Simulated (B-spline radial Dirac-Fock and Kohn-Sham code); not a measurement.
Atomic protactinium: differential elastic cross section for electrons at 125 eV

Calculated with a radial B-spline solver, using relativistic (Dirac) partial waves in the static field of the Dirac-Fock atom with Furness-McCarthy exchange, without polarisation or absorption potentials. Below a few hundred eV the neglected polarisation potential matters, most of all at small angles.

```
θ (°)  dσ/dΩ (a₀²/sr)  Sherman function
    5             131            -0.001
   10            54.9            -0.005
   15            15.2            -0.027
   20            4.70            -0.086
   25            3.58            -0.064
   30            3.83             0.007
   35            3.71             0.073
   40            3.18             0.136
   45            2.46             0.195
   50            1.75             0.239
   55            1.17             0.235
   60           0.796             0.119
   65           0.680            -0.120
   70           0.829            -0.266
   75            1.18            -0.257
   80            1.60            -0.203
   85            1.91            -0.154
   90            1.98            -0.114
   95            1.75            -0.080
  100            1.31            -0.042
  105           0.811             0.020
  110           0.439             0.149
  115           0.304             0.294
  120           0.395             0.229
  125           0.595             0.124
  130           0.742             0.061
  135           0.722             0.018
  140           0.537            -0.033
  145           0.317            -0.132
  150           0.268            -0.215
  155           0.575            -0.111
  160            1.30            -0.047
  165            2.35            -0.022
  170            3.44            -0.011
  175            4.28            -0.005
```

The total elastic cross section is 31.6 a₀², the first transport cross section 13.3 a₀² and the second, weighted with (3/2) sin²θ, 16.0 a₀². The mean deflection is ⟨1 − cos θ⟩ = 0.422, and 18 % of the collisions scatter beyond 90°.

On this grid of angles the cross section has minima near 25°, 65°, 115°, 150°, from interference among the few low partial waves with large phase shifts.
